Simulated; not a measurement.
Geometry optimisation, RKS PBE-D4/def2-SVP.

Input file:

```yaml
crystal:
  periodic: [false, false, false]
  atoms:
    - { symbol: C, position_ang: [-0.55227, 1.21024, -0.26424] }
    - { symbol: S, position_ang: [0.9649, 0.65096, -0.1165] }
    - { symbol: B, position_ang: [2.02029, 2.23146, -0.42466] }
    - { symbol: F, position_ang: [1.34564, 3.28734, -0.66364] }
    - { symbol: H, position_ang: [-0.70305, 2.26052, -0.48693] }
    - { symbol: H, position_ang: [-1.43789, 0.59384, -0.15381] }
    - { symbol: H, position_ang: [3.184, 2.18504, -0.38981] }
total_charge: 1
basis:
  gaussian: { orbitals: def2-SVP }
hamiltonian:
  xc: pbe
  dispersion: d4
relax:
  f_tol: 0.015
  max_steps: 40
```

Launched with:

```bash
$ dft run input.yaml --threads 1 --pin off --max-ram 2048MiB --backend cpu --events-out ev --progress --plain --runs-dir out
```

**Question.** Where does it end, and by what steps?

**Answer.** The forces met the threshold. Limits of this set-up: the dipole of an ion depends on the origin. After 7 steps the energy has fallen by 0.105 eV; H5 moved furthest, 0.09 Å.

```json
{"step": "0", "energy less start (eV)": "0.0000", "largest force component (eV/Å)": "1.148", "accepted": "yes"}
{"step": "1", "energy less start (eV)": "-0.0851", "largest force component (eV/Å)": "0.469", "accepted": "yes"}
{"step": "2", "energy less start (eV)": "-0.0995", "largest force component (eV/Å)": "0.245", "accepted": "yes"}
{"step": "3", "energy less start (eV)": "-0.1006", "largest force component (eV/Å)": "0.197", "accepted": "yes"}
{"step": "4", "energy less start (eV)": "-0.0594", "largest force component (eV/Å)": "0.920", "accepted": "no"}
{"step": "5", "energy less start (eV)": "-0.1044", "largest force component (eV/Å)": "0.105", "accepted": "yes"}
{"step": "6", "energy less start (eV)": "-0.1049", "largest force component (eV/Å)": "0.022", "accepted": "yes"}
{"step": "7", "energy less start (eV)": "-0.1049", "largest force component (eV/Å)": "0.013", "accepted": "yes"}
```

```xyz
7
Properties=species:S:1:pos:R:3
C -0.572 1.227 -0.269
S 0.954 0.648 -0.109
B 2.040 2.262 -0.430
F 1.370 3.346 -0.667
H -0.788 2.289 -0.501
H -1.416 0.521 -0.139
H 3.234 2.125 -0.384
```

Time of the run: 15 s on 1 CPU thread of a shared host.
